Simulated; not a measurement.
Reactions of `CCB(N)O`.

Computed with an electronic-structure code on PBE0-D4/def2-TZVP structures; ΔE is electronic, products minus reactants. CBS: MP2 limit from def2 TZ/QZ plus the TZ coupled-cluster correction, frozen cores. This one scheme is used for every species. Elements past krypton have def2 core potentials. For Br, Te outer-core shells are correlated without core-valence functions, which leaves a few kJ/mol of doubt a bond. Scalar relativity is left out up to krypton. One conformer a species, not always the lowest.

(1) Order these by ΔE at CCSD(T)/CBS, lowest first. (Best estimate.)
A. `CCB(N)O` + `[SiH3][TeH]` → `NB(O)[TeH]` + `CC[SiH3]`
B. `CCB(N)O` + `COC(C)S` → `COB(N)O` + `CCC(C)S`
C. `CCB(N)O` + `SBBCl` → `CCB(O)BCl` + `NBS`
D. `CCB(N)O` + `CO[Si](O)(O)O` → `NB(O)O` + `CC[Si](O)(O)OC`
E. `CCB(N)O` + `[SiH3]Br` → `CCB(O)Br` + `N[SiH3]`

Largest T1 diagnostic: 0.015, for `SBBCl`.

Answers

(1) B (-144.5 kJ/mol), D (-7.1 kJ/mol), C (+5.3 kJ/mol), A (+25.0 kJ/mol), E (+66.7 kJ/mol).

Wall times of runs on species here: PBE0-D4/def2-TZVP vibrational analysis (15 runs), 15 s to 4.3 min each. They ran on 2 to 4 threads of various AMD EPYC, Arm Neoverse and Intel Xeon processors (where recorded). Some shared hosts; development build.
